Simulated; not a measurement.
The structure below was handed to an optimiser as a first guess. F3H3Si3, drawn as F[Si][Si](F)(F)[SiH3].

```xyz
9

Si     1.2578    -0.3768    -0.3700
Si    -0.9516    -0.3582    -0.0498
Si    -1.6341     1.7478     0.2415
F     -0.8419     2.4122     1.5735
F     -1.7216    -1.0203    -1.3959
F     -1.3286    -1.2670     1.3194
H      1.5830     0.4168    -1.5643
H      1.9234     0.2075     0.8037
H      1.7136    -1.7620    -0.5581
```
Charge 0, spin multiplicity 1.

**Question.** What does the optimisation end at, by PBE0/def2-TZVP, restricted?

**Answer.** After 31 energy evaluations the energy has fallen by 20.7 kcal/mol and the intended bonds are there. The end point (Cs): very flat minimum (lowest mode 15 cm⁻¹; its symmetry is not resolved).

Final geometry:
```xyz
9

Si     1.3472    -0.4342    -0.3166
Si    -0.9797    -0.3551     0.0592
Si    -2.0848     1.7443     0.7553
F     -0.7435     2.6483     0.7898
F     -1.7208    -0.8399    -1.2833
F     -1.3449    -1.4551     1.1744
H      1.6963     0.5350    -1.3891
H      2.0521    -0.0450     0.9336
H      1.7780    -1.7984    -0.7233
```

Another start of this set ends 13.1 kcal/mol lower at this level (F[Si@H]1[SiH2][Si]1(F)F; C1). Bonds are judged by distance (1.2 times the sum of covalent radii, 1.32 for bridging hydrogen, 1.5 where pieces are held stiffly; atoms across a flat four-ring of two O, N, S or halogen bridges, and doubly bridged s-block atoms, are not joined).
